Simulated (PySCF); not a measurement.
Ranking problems on computed properties.

Each SMILES stands for a single optimised conformer of the isolated species, non-relativistic unless stated; the electronic structure was computed with PySCF and density fitting.

Dipoles, sizes and rotational constants follow the conformer. The torsions of the flexible species, by atom-mapped SMILES:
- `[CH2:1]=[C:2]([CH3:3])/[C:4]([F:5])=[CH:6]/[CH:7][Cl:8]`: C1–C2–C4–F5 0°, C4–C6–C7–Cl8 180°
- `[N:1]#[C:2][CH2:3][O:4][C@@H:5]1[CH2:6][C@@:7]12[C:8]=[CH:9]2`: C2–C3–O4–C5 73°, C3–O4–C5–C6 -85°
- `[CH2:1]=[C:2][C@@H:3]1[CH2:4][C@H:5]([Cl:6])[C@@H:7]1[F:8]`: C1–C2–C3–C4 105°
- `[CH2:1]=[CH:2][S+:3][CH2:4][S@@:5]([CH3:6])=[O:7]`: C1–C2–S3–C4 -14°, C2–S3–C4–S5 -58°, S3–C4–S5–C6 -50°
- `[CH3:1][CH2:2][C:3]([CH2:4][F:5])[Si:6]([F:7])([F:8])[F:9]`: C1–C2–C3–C4 178°, C2–C3–C4–F5 5°, C2–C3–Si6–F7 -60°
- `[GeH3:1][O:2][C@@:3]12[CH2:4][C@@H:5]([CH2:6]1)[CH2:7]2`: Ge1–O2–C3–C4 178°
- `[CH2:1]=[CH:2][CH2:3]/[CH:4]=[CH:5]\[O:6][GeH3:7]`: C1–C2–C3–C4 135°, C2–C3–C4–C5 -104°, C4–C5–O6–Ge7 65°
- `[F:1][B:2]([F:3])[CH2:4][n:5]1[cH:6][cH:7][cH:8][cH:9]1`: F1–B2–C4–N5 -1°, B2–C4–N5–C6 -79°
- `[CH2:1]=[CH:2][CH2:3]/[CH:4]=[CH:5]/[O:6][GeH3:7]`: C1–C2–C3–C4 120°, C2–C3–C4–C5 -21°, C4–C5–O6–Ge7 0°

The conformers of `CO[C@@H]1C=C[CH2][GeH2]1` and `O[C@@H]1C[CH+][CH][C@@H](Cl)C1` [charge +1 and doublet state] aren't listed.

Problem. Rank by smallest rotational constant, lowest first (GFN2-xTB).
A. `CC[C](CF)[Si](F)(F)F` [radical]
B. `C=[C][C@@H]1C[C@H](Cl)[C@@H]1F` [radical]
C. `C=C(C)/C(F)=C/[CH]Cl` [radical]
D. `C=C[S+]C[S@@](C)=O` [radical]
E. `N#CCO[C@@H]1C[C@@]12[C]=C2` [radical]

Solution. C (0.633 GHz), A (0.743 GHz), E (0.895 GHz), B (1.002 GHz), D (1.304 GHz).

Problem. By how much do the two ends of that ranking differ?

Solution. By 0.671 GHz, between `C=C[S+]C[S@@](C)=O` [charge +1 and doublet state] and `C=C(C)/C(F)=C/[CH]Cl` [doublet state].

Problem. Rank by HOMO–LUMO gap, highest first (CAM-B3LYP/def2-SVPD at PBE0-D3(BJ)/def2-SVP geometries).
A. `CO[C@@H]1C=C[CH2][GeH2]1`
B. `[GeH3][O]C12CC(C1)C2`
C. `FB(F)CN1C=CC=C1`
D. `C=CC/C=C\[O][GeH3]`

Solution. B (9.80 eV), A (9.25 eV), D (8.57 eV), C (8.23 eV).

Problem. Rank by vertical ionisation energy, highest first (ΔSCF CAM-B3LYP/def2-SVPD at PBE0-D3(BJ)/def2-SVP geometries).
A. `C1C2CC1([O][GeH3])C2`
B. `C=CC/C=C\[O][GeH3]`
C. `O(C)[C@H]1[GeH2][CH2]C=C1`
D. `C(C/C=C/[O][GeH3])=C`

Solution. A (9.55 eV), C (8.79 eV), B (8.64 eV), D (8.36 eV).

Problem. Rank by isotropic g value, lowest first (unrestricted B3LYP/pcH-1, mean-field spin–orbit at GFN2-xTB geometries).
A. `O([C@@H]1C[C@]12C=[C]2)CC#N` [radical]
B. `F/C(C(=C)C)=C\[CH]Cl` [radical]
C. `O[C@@H]1C[CH+][CH][C@@H](Cl)C1` [radical]
D. `C=C[S+]C[S@@](C)=O` [radical]
E. `C=[C][C@@H]1C[C@H](Cl)[C@@H]1F` [radical]

Solution. E (2.00230), A (2.00269), B (2.00472), D (2.00517), C (2.01291).

Problem. Rank by static isotropic polarisability, lowest first (CAM-B3LYP/def2-SVPD at PBE0-D3(BJ)/def2-SVP geometries).
A. `[GeH3][O]C12CC(C1)C2`
B. `C=CC/C=C\[O][GeH3]`
C. `C=CC/C=C/[O][GeH3]`
D. `FB(F)Cn1cccc1`

Solution. D (76.3 au), A (87.9 au), B (94.5 au), C (96.7 au).

Problem. Give the two extremes of that set as polarisability volumes in Å³.

Solution. `FB(F)Cn1cccc1`: 11.31 Å³; `C=CC/C=C/[O][GeH3]`: 14.33 Å³.

Problem. Rank by HOMO energy, highest first (CAM-B3LYP/def2-SVPD at PBE0-D3(BJ)/def2-SVP geometries).
A. `[GeH3][O]C12CC(C1)C2`
B. `C=CC/C=C/[O][GeH3]`
C. `CO[C@@H]1C=C[CH2][GeH2]1`
D. `c1ccn(c1)CB(F)F`
E. `[GeH3][O]/C=C\CC=C`

Solution. D (-7.51 eV), B (-7.69 eV), E (-7.95 eV), C (-8.13 eV), A (-8.95 eV).

Problem. By how much do the two ends of that ranking differ?

Solution. By 1.44 eV, between `FB(F)Cn1cccc1` and `[GeH3][O]C12CC(C1)C2`.

Timing: 11 timed runs behind this (inputs of 15 to 17 atoms) took 71 s to 5 min of wall time each (median 2.5 min), on one thread of various Arm Neoverse processors. The hosts were shared, so the times are rough.
